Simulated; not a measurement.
Relaxation of Al(O)H (start shape: linear). Method: frozen-core CCSD(T)/def2-TZVP, restricted.

Input:
```yaml
crystal:
  periodic: [false, false, false]
  atoms:
    - { symbol: Al, position_ang: [0.0, 0.0, -0.0558] }
    - { symbol: O, position_ang: [0.0, 0.0, 1.672] }
    - { symbol: H, position_ang: [0.0, 0.0, -1.6162] }
basis:
  gaussian: { orbitals: def2-TZVP }
correlation:
  method: ccsd_t
scf:
  omitted_lower_state_checks: [cluster_reference, increment]
magnetization:
  spin_polarized: false
relax:
  f_tol: 0.004
  max_steps: 150
  escape_saddle: false
```

Output:

```
[...]
these checks for a lower state are left out or cut short: starts, cluster_reference, orbital_swaps, neighbouring_geometries, increment
integrals: 0.04 GiB planned
518 factors; integrals over basis functions are off by at most 3.6e-4 eV
mean field: 0.10 GiB planned
mean field evaluation 32: about -8635.8941 eV, gradient 8.3e-7 eV
mean field -8635.89408681 eV, -317.3632540711 hartree, gradient 8.3e-7 eV, S^2 0.000000; 0 other end points of the search recorded, 0 dependent functions left out
6 core orbitals not correlated
reference -8635.89408681 eV, -317.3632540711 hartree; 5, 5 occupied and 63, 63 virtual orbitals, 518 factors
densities: 0.18 GiB planned
second order -8.85120796 eV of doubles, -0.00000000 eV of singles
coupled cluster: 0.15 GiB planned
cycle   1  -8.32434362 eV  change    5.3e-1 eV  update   1.4e-1  0.06 s
cycle   2  -8.69597498 eV  change   -3.7e-1 eV  update   7.3e-2  0.05 s
cycle   3  -8.83079845 eV  change   -1.3e-1 eV  update   3.0e-2  0.05 s
cycle   4  -8.82209909 eV  change    8.7e-3 eV  update   1.1e-2  0.05 s
cycle   5  -8.81625834 eV  change    5.8e-3 eV  update   3.5e-3  0.05 s
cycle   6  -8.81808777 eV  change   -1.8e-3 eV  update   1.3e-3  0.05 s
cycle   7  -8.81759605 eV  change    4.9e-4 eV  update   3.7e-4  0.05 s
cycle   8  -8.81741547 eV  change    1.8e-4 eV  update   1.2e-4  0.05 s
cycle   9  -8.81744481 eV  change   -2.9e-5 eV  update   3.1e-5  0.05 s
cycle  10  -8.81743031 eV  change    1.5e-5 eV  update   1.1e-5  0.05 s
cycle  11  -8.81741758 eV  change    1.3e-5 eV  update   3.3e-6  0.05 s
cycle  12  -8.81741828 eV  change   -7.0e-7 eV  update   1.4e-6  0.05 s
perturbative tasks: 0 of 120
perturbative tasks: 32 of 120
perturbative tasks: 64 of 120
perturbative tasks: 96 of 120
perturbative correction -0.43893910 eV, -0.0161307143 hartree
the calculation of the forces begins
relax step   3: F+E_penalty+E_count = -8645.15044419 eV  Δ(F+E_penalty+E_count) = -5.199e-2 eV  max|allowed force component| = 6.094e-1 eV/Å  Δτ_max = 0.0449 Å  (42 SCF iters, accepted)
these checks for a lower state are left out or cut short: starts, cluster_reference, orbital_swaps, neighbouring_geometries, increment
integrals: 0.04 GiB planned
518 factors; integrals over basis functions are off by at most 3.6e-4 eV
mean field: 0.10 GiB planned
mean field -8635.86737352 eV, -317.3622723757 hartree, gradient 1.6e-6 eV, S^2 0.000000; 0 other end points of the search recorded, 0 dependent functions left out
6 core orbitals not correlated
reference -8635.86737352 eV, -317.3622723757 hartree; 5, 5 occupied and 63, 63 virtual orbitals, 518 factors
densities: 0.18 GiB planned
second order -8.88794631 eV of doubles, -0.00000000 eV of singles
coupled cluster: 0.15 GiB planned
cycle   1  -8.33538673 eV  change    5.5e-1 eV  update   1.5e-1  0.06 s
cycle   2  -8.71677823 eV  change   -3.8e-1 eV  update   7.6e-2  0.05 s
cycle   3  -8.85398021 eV  change   -1.4e-1 eV  update   3.1e-2  0.05 s
cycle   4  -8.84571797 eV  change    8.3e-3 eV  update   1.2e-2  0.05 s
cycle   5  -8.83961186 eV  change    6.1e-3 eV  update   3.6e-3  0.05 s
cycle   6  -8.84149673 eV  change   -1.9e-3 eV  update   1.4e-3  0.05 s
cycle   7  -8.84098590 eV  change    5.1e-4 eV  update   3.9e-4  0.05 s
cycle   8  -8.84078531 eV  change    2.0e-4 eV  update   1.2e-4  0.05 s
cycle   9  -8.84081763 eV  change   -3.2e-5 eV  update   3.9e-5  0.05 s
cycle  10  -8.84080108 eV  change    1.7e-5 eV  update   1.5e-5  0.05 s
cycle  11  -8.84078382 eV  change    1.7e-5 eV  update   8.0e-6  0.05 s
cycle  12  -8.84078792 eV  change   -4.1e-6 eV  update   4.0e-6  0.05 s
perturbative tasks: 0 of 120
perturbative tasks: 32 of 120
perturbative tasks: 64 of 120
perturbative tasks: 96 of 120
perturbative correction -0.44641538 eV, -0.0164054626 hartree
the calculation of the forces begins
relax step   4: F+E_penalty+E_count = -8645.15457681 eV  Δ(F+E_penalty+E_count) = -4.133e-3 eV  max|allowed force component| = 4.213e-2 eV/Å  Δτ_max = 0.0095 Å  (42 SCF iters, accepted)
these checks for a lower state are left out or cut short: starts, cluster_reference, orbital_swaps, neighbouring_geometries, increment
integrals: 0.04 GiB planned
518 factors; integrals over basis functions are off by at most 3.6e-4 eV
mean field: 0.10 GiB planned
mean field -8635.86890323 eV, -317.3623285914 hartree, gradient 1.4e-6 eV, S^2 0.000000; 0 other end points of the search recorded, 0 dependent functions left out
6 core orbitals not correlated
reference -8635.86890323 eV, -317.3623285914 hartree; 5, 5 occupied and 63, 63 virtual orbitals, 518 factors
densities: 0.18 GiB planned
second order -8.88609036 eV of doubles, -0.00000000 eV of singles
coupled cluster: 0.15 GiB planned
cycle   1  -8.33484767 eV  change    5.5e-1 eV  update   1.5e-1  0.06 s
cycle   2  -8.71574850 eV  change   -3.8e-1 eV  update   7.6e-2  0.05 s
cycle   3  -8.85284568 eV  change   -1.4e-1 eV  update   3.1e-2  0.05 s
cycle   4  -8.84455719 eV  change    8.3e-3 eV  update   1.2e-2  0.05 s
cycle   5  -8.83846555 eV  change    6.1e-3 eV  update   3.6e-3  0.05 s
cycle   6  -8.84034802 eV  change   -1.9e-3 eV  update   1.4e-3  0.05 s
cycle   7  -8.83983847 eV  change    5.1e-4 eV  update   3.9e-4  0.05 s
cycle   8  -8.83963916 eV  change    2.0e-4 eV  update   1.2e-4  0.05 s
cycle   9  -8.83967125 eV  change   -3.2e-5 eV  update   3.8e-5  0.05 s
cycle  10  -8.83965477 eV  change    1.6e-5 eV  update   1.5e-5  0.05 s
cycle  11  -8.83963767 eV  change    1.7e-5 eV  update   7.8e-6  0.05 s
cycle  12  -8.83964148 eV  change   -3.8e-6 eV  update   3.8e-6  0.05 s
perturbative tasks: 0 of 120
perturbative tasks: 32 of 120
perturbative tasks: 64 of 120
perturbative tasks: 96 of 120
perturbative correction -0.44604853 eV, -0.0163919812 hartree
the calculation of the forces begins
relax step   5: F+E_penalty+E_count = -8645.15459324 eV  Δ(F+E_penalty+E_count) = -1.643e-5 eV  max|allowed force component| = 1.718e-3 eV/Å  Δτ_max = 0.0004 Å  (33 SCF iters, accepted)
these checks for a lower state are left out or cut short: cluster_reference, increment
integrals: 0.04 GiB planned
518 factors; integrals over basis functions are off by at most 3.6e-4 eV
mean field: 0.10 GiB planned
mean field evaluation 64: about -8635.8689 eV, gradient 1.3e-3 eV
mean field -8635.86890323 eV, -317.3623285914 hartree, gradient 1.4e-6 eV, S^2 0.000000; 1 other end points of the search recorded, 0 dependent functions left out
6 core orbitals not correlated
reference -8635.86890323 eV, -317.3623285914 hartree; 5, 5 occupied and 63, 63 virtual orbitals, 518 factors
densities: 0.18 GiB planned
second order -8.88609036 eV of doubles, -0.00000000 eV of singles
coupled cluster: 0.15 GiB planned
cycle   1  -8.33484767 eV  change    5.5e-1 eV  update   1.5e-1  0.06 s
cycle   2  -8.71574850 eV  change   -3.8e-1 eV  update   7.6e-2  0.05 s
cycle   3  -8.85284568 eV  change   -1.4e-1 eV  update   3.1e-2  0.05 s
cycle   4  -8.84455719 eV  change    8.3e-3 eV  update   1.2e-2  0.05 s
cycle   5  -8.83846555 eV  change    6.1e-3 eV  update   3.6e-3  0.05 s
cycle   6  -8.84034802 eV  change   -1.9e-3 eV  update   1.4e-3  0.05 s
cycle   7  -8.83983847 eV  change    5.1e-4 eV  update   3.9e-4  0.05 s
cycle   8  -8.83963916 eV  change    2.0e-4 eV  update   1.2e-4  0.05 s
cycle   9  -8.83967125 eV  change   -3.2e-5 eV  update   3.8e-5  0.05 s
cycle  10  -8.83965477 eV  change    1.6e-5 eV  update   1.5e-5  0.05 s
cycle  11  -8.83963767 eV  change    1.7e-5 eV  update   7.8e-6  0.05 s
cycle  12  -8.83964148 eV  change   -3.8e-6 eV  update   3.8e-6  0.05 s
perturbative tasks: 0 of 120
perturbative tasks: 32 of 120
perturbative tasks: 64 of 120
perturbative tasks: 96 of 120
perturbative correction -0.44604853 eV, -0.0163919812 hartree
the calculation of the forces begins
Total energy: -8645.15459324 eV, -317.7035714053 hartree
Atom 0 at     0.000000     0.000000    -0.014095 Å, force     0.000000    -0.000000     0.001718 eV/Å
Atom 1 at    -0.000000    -0.000000     1.594467 Å, force     0.000000     0.000000    -0.000429 eV/Å
Atom 2 at    -0.000000    -0.000000    -1.580372 Å, force    -0.000000     0.000000    -0.001288 eV/Å
Dipole moment:    -0.000000     0.000000    -0.945522 e Å
Checks for a lower state left out: cluster_reference, increment
```

Vibrations at the relaxed geometry, end of the output:

```
cycle   8  -8.84004010 eV  change    2.0e-4 eV  update   1.2e-4  0.05 s
cycle   9  -8.84007174 eV  change   -3.2e-5 eV  update   3.8e-5  0.05 s
cycle  10  -8.84005570 eV  change    1.6e-5 eV  update   1.5e-5  0.05 s
cycle  11  -8.84003865 eV  change    1.7e-5 eV  update   7.7e-6  0.05 s
cycle  12  -8.84004248 eV  change   -3.8e-6 eV  update   3.8e-6  0.05 s
perturbative tasks: 0 of 120
perturbative tasks: 32 of 120
perturbative tasks: 64 of 120
perturbative tasks: 96 of 120
perturbative correction -0.44619039 eV, -0.0163971946 hartree
the calculation of the forces begins
Total energy: -8645.15459318 eV, -317.7035714031 hartree
Atom 0 at     0.000000     0.000000    -0.014095 Å, force    -0.000000    -0.000000     0.001713 eV/Å
Atom 1 at     0.000000     0.000000     1.594467 Å, force     0.000000     0.000000    -0.000426 eV/Å
Atom 2 at     0.000000     0.000000    -1.580372 Å, force     0.000000     0.000000    -0.001288 eV/Å
Dipole moment:     0.000000    -0.000000    -0.945521 e Å
Vibrations: 407.89 407.89 1059.44 2005.31 cm⁻¹, zero-point energy 0.240562 eV
Checks for a lower state left out: cluster_reference, increment
```

Outcome: the intended bonds are there, in a shape that is linear; minimum. The T1 diagnostic is 0.031, a warning sign for a single-reference method. Bonds are judged by distance (1.2 times the sum of covalent radii, 1.32 for bridging hydrogen, 1.5 where pieces are held stiffly; atoms across a flat four-ring of two O, N, S or halogen bridges, and doubly bridged s-block atoms, are not joined).
